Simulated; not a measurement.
Reaction (substitution at a C–B bond): `B[CH2][SnH3]` + `NBF` → `FBN[CH2][SnH3]` + BH₃

Computed with an electronic-structure code on PBE0-D4/def2-TZVP structures; ΔE is electronic, products minus reactants. CBS: MP2 limit from def2 TZ/QZ plus the TZ coupled-cluster correction, frozen cores. This one scheme is used for every species. DFT in def2-TZVPP. HSE06 is defined as in plane-wave codes. Elements past krypton have def2 core potentials. For Sn outer-core shells are correlated without core-valence functions, which leaves a few kJ/mol of doubt a bond. One conformer a species, not always the lowest.

```tsv
level	ΔE (kcal/mol)	difference from CCSD(T)/CBS
BLYP-D4	29.2	-1.9
r2SCAN-D4	32.4	1.3
HSE06-D4	31.7	0.6
CAM-B3LYP-D4	29.4	-1.7
revPBE	31.7	0.6
r2SCANh	32.6	1.5
r2SCAN0	32.5	1.4
CAM-B3LYP	29.9	-1.2
MP2/def2-SVP	29.0	-2.1
HF/def2-TZVPP	27.5	-3.6
MP2/def2-TZVPP	31.6	0.5
SCS-MP2/def2-TZVPP	29.7	-1.4
HF/def2-QZVPP	27.5	-3.6
MP2/def2-QZVPP	32.0	0.9
SCS-MP2/def2-QZVPP	30.1	-1.0
HF/CBS(def2)	27.5	-3.6
CCSD(T)/CBS	31.1	0
```

Largest T1 diagnostic among the species: 0.013.

Leaving LDA and LC-ωPBE aside and taking each functional with its dispersion term where it has one, the values, not all of them listed here, spread over 3.6 kcal/mol, from BLYP-D4 to B97M-V. LDA lies +1.3 kcal/mol from PBE without D4. At CCSD(T), def2-SVP lies −3.4 kcal/mol from the extrapolated value and def2-TZVPP −0.7 kcal/mol. In def2-TZVPP, CCSD(T) changes the Hartree–Fock value by +2.9 kcal/mol (the triples alone add +0.4 kcal/mol) and MP2 changes it by +4.1 kcal/mol.

CCSD(T)/CBS has its own doubt, a few kJ/mol and more with outer-core shells, so smaller differences from it don't rank the levels.

Wall times of runs on species here (4 to 12 atoms): HSE06-D4/def2-TZVPP single point (2 runs), 0.45 to 0.55 s each on 2 threads; CCSD(T)/def2-SVP single point (4 runs), 0.3 to 14 s each on 2 to 4 threads; MP2/def2-QZVPP single point (2 runs), 23 to 55 s each on 2 to 4 threads; CCSD(T)/def2-QZVPP single point (2 runs), 4.6 s to 2.8 min each on 2 threads. They ran on Arm Neoverse N1 or Arm Neoverse V1 (where recorded). Some hosts were shared, and the program was a development build.
